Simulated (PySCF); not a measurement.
**Cm⁺: ionisation energy**

Cm⁺ [Rn] 5f7 7s2 (8S) → Cm²⁺ [Rn] 5f8 (7F), as a difference of total energies. All numbers are calculated (PySCF 2.14, scalar relativity by spin-free X2C-1e, in ANO-RCC-VTZP (9s8p6d4f2g1h, 120 functions)). The calculations carry no spin-orbit coupling.

```tsv
method	ionisation energy (eV)
UHF	13.507
MN15	12.551
BP86	12.026
```

The reference lies between the lowest fine-structure levels, while these numbers refer to the centres of the terms.

For comparison: 12.4 ± 0.4 eV (semi-empirical (NIST evaluation); NIST Atomic Spectra Database, ionization energies).
